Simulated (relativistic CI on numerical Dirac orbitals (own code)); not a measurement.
**Calculated levels, Pm2+**

These numbers are calculated, not measured: Dirac-Coulomb-Breit CI, orbitals from a KLI potential per configuration, QED by a radiative potential, valence Slater integrals scaled by 0.75 (own radial code, finite nucleus).

Configuration list (outside the closed core [Xe]): 4f5.

The lowest level is 4f5 6H°_5/2, with 96 % of that term; Hund's rules for 4f5 give 6H° with J = 5/2, in agreement.

| No. | Configuration | Term | J | E (cm⁻¹) | % | Lifetime (s) | jj configuration (%) |
| --- | --- | --- | --- | --- | --- | --- | --- |
| 1 | 4f5 | 6H° | 5/2 | 0.0 | 96 |  | 4f5/2^3 4f7/2^2 (34) |
| 2 | 4f5 | 6H° | 7/2 | 805.5 | 97 | 2.26e+01 | 4f5/2^4 4f7/2 (40) |
| 3 | 4f5 | 6H° | 9/2 | 1746.3 | 98 | 1.13e+01 | 4f5/2^3 4f7/2^2 (59) |
| 4 | 4f5 | 6H° | 11/2 | 2780.5 | 98 | 8.95e+00 | 4f5/2^2 4f7/2^3 (49) |
| 5 | 4f5 | 6H° | 13/2 | 3875.5 | 97 | 9.70e+00 | 4f5/2^2 4f7/2^3 (46) |
| 6 | 4f5 | 6H° | 15/2 | 5002.9 | 95 | 1.58e+01 | 4f5/2^2 4f7/2^3 (39) |
| 7 | 4f5 | 6F° | 1/2 | 5238.1 | 97 |  | 4f5/2^3 4f7/2^2 (51) |
| 8 | 4f5 | 6F° | 3/2 | 5420.0 | 95 | 2.23e+02 | 4f5/2^4 4f7/2 (37) |
| 9 | 4f5 | 6F° | 5/2 | 5804.0 | 93 | 5.18e+01 | 4f5/2^3 4f7/2^2 (51) |
| 10 | 4f5 | 6F° | 7/2 | 6492.5 | 94 | 2.54e+01 | 4f5/2^3 4f7/2^2 (39) |
| 11 | 4f5 | 6F° | 9/2 | 7437.9 | 96 | 1.67e+01 | 4f5/2^2 4f7/2^3 (43) |
| 12 | 4f5 | 6F° | 11/2 | 8554.2 | 97 | 1.94e+01 | 4f5/2^2 4f7/2^3 (44) |
| 13 | 4f5 | 4G° | 5/2 | 13276.6 | 49 | 2.69e-01 | 4f5/2^5 (46) |
| 14 | 4f5 | 4F° | 3/2 | 13724.5 | 95 | 5.39e-01 | 4f5/2^3 4f7/2^2 (51) |
| 15 | 4f5 | 4M° | 15/2 | 14328.7 | 79 | 7.65e+00 | 4f5/2^4 4f7/2 (55) |
| 16 | 4f5 | 4G° | 7/2 | 14874.0 | 59 | 3.07e-01 | 4f5/2^4 4f7/2 (41) |
| 17 | 4f5 | 4I° | 9/2 | 15002.2 | 95 | 6.75e-01 | 4f5/2^3 4f7/2^2 (48) |
| 18 | 4f5 | 4I° | 11/2 | 15366.2 | 71 | 4.76e-01 | 4f5/2^3 4f7/2^2 (39) |
| 19 | 4f5 | 4M° | 17/2 | 15683.7 | 88 | 1.04e+01 | 4f5/2^3 4f7/2^2 (77) |
| 20 | 4f5 | 4I° | 13/2 | 15741.1 | 51 | 4.75e-01 | 4f5/2^3 4f7/2^2 (39) |
| 21 | 4f5 | 4F° | 5/2 | 16500.2 | 53 | 2.71e-01 | 4f5/2^2 4f7/2^3 (55) |
| 22 | 4f5 | 4I° | 15/2 | 16670.2 | 52 | 3.84e-01 | 4f5/2^3 4f7/2^2 (55) |
| 23 | 4f5 | 4M° | 19/2 | 16848.6 | 92 | 1.38e+01 | 4f5/2^2 4f7/2^3 (63) |
| 24 | 4f5 | 4G° | 9/2 | 16928.7 | 72 | 3.96e-01 | 4f5/2^3 4f7/2^2 (50) |
| 25 | 4f5 | 4M° | 21/2 | 17801.4 | 94 | 3.69e+01 | 4f5/2^2 4f7/2^3 (50) |
| 26 | 4f5 | 4L° | 13/2 | 18099.0 | 63 |  | 4f5/2^3 4f7/2^2 (49) |
| 27 | 4f5 | 4K° | 11/2 | 18346.9 | 72 |  | 4f5/2^2 4f7/2^3 (49) |
| 28 | 4f5 | 4F° | 7/2 | 18534.9 | 58 |  | 4f5/2 4f7/2^4 (43) |
| 29 | 4f5 | 4L° | 15/2 | 18785.0 | 53 |  | 4f5/2^3 4f7/2^2 (65) |
| 30 | 4f5 | 4D° | 5/2 | 18993.0 | 37 |  | 4f5/2^3 4f7/2^2 (44) |
| 31 | 4f5 | 4G° | 11/2 | 19190.1 | 83 |  | 4f5/2^2 4f7/2^3 (50) |
| 32 | 4f5 | 4L° | 17/2 | 19578.4 | 46 |  | 4f5/2^2 4f7/2^3 (75) |
| 33 | 4f5 | 4K° | 13/2 | 19707.1 | 62 |  | 4f5/2^3 4f7/2^2 (52) |
| 34 | 4f5 | 4D° | 1/2 | 19900.8 | 62 |  | 4f5/2^4 4f7/2 (61) |
| 35 | 4f5 | 4D° | 3/2 | 20216.2 | 42 |  | 4f5/2^3 4f7/2^2 (57) |
| 36 | 4f5 | 4F° | 9/2 | 20334.8 | 69 |  | 4f5/2 4f7/2^4 (39) |
| 37 | 4f5 | 4K° | 15/2 | 21117.5 | 55 |  | 4f5/2^2 4f7/2^3 (87) |
| 38 | 4f5 | 4K° | 17/2 | 21169.7 | 36 |  | 4f5/2^2 4f7/2^3 (42) |
| 39 | 4f5 | 4D° | 7/2 | 21179.5 | 76 |  | 4f5/2^2 4f7/2^3 (56) |
| 40 | 4f5 | 4H° | 7/2 | 21377.8 | 92 |  | 4f5/2^3 4f7/2^2 (35) |
| 41 | 4f5 | 4D° | 3/2 | 21679.1 | 44 |  | 4f5/2^2 4f7/2^3 (49) |
| 42 | 4f5 | 4L° | 19/2 | 21694.7 | 87 |  | 4f5/2^2 4f7/2^3 (60) |
| 43 | 4f5 | 4H° | 9/2 | 21915.6 | 77 |  | 4f5/2^2 4f7/2^3 (32) |
| 44 | 4f5 | 4H° | 11/2 | 22191.7 | 72 |  | 4f5/2 4f7/2^4 (29) |
| 45 | 4f5 | 6P° | 5/2 | 22241.6 | 55 |  | 4f5/2^2 4f7/2^3 (39) |

Energies count from the lowest computed level; ° marks odd parity; lifetimes are radiative, by E1, M1, E2, M2 decay to levels of this space only; some are left blank where a channel outside the calculation adds to the decay or the decay crosses a small, uncertain gap. Filled j subshells are mostly left out of the jj labels.

The mean weight of the leading LS term, summed over parents, in these 45 levels is 74 %, and that of the leading jj configuration (from the same eigenvectors) 49 %, so LS coupling describes them better.

One configuration and one scale for all Slater integrals: terms of lower spin can come out thousands of cm⁻¹ low, and their order can be wrong.

Landé's interval rule says that E(J) − E(J−1) = AJ with one A. For the ground term the intervals give A = 230.2, 209.1, 188.0, 168.5, 150.3 cm⁻¹ for J = 7/2, 9/2, 11/2, 13/2, 15/2; the multiplet is regular.

LS names give the leading component of a level, which can be under half, so a name can repeat, a term be missing and a line seem to break the LS rules.

Time and hardware: the run behind this took 0.43 s on one thread (processor not recorded).
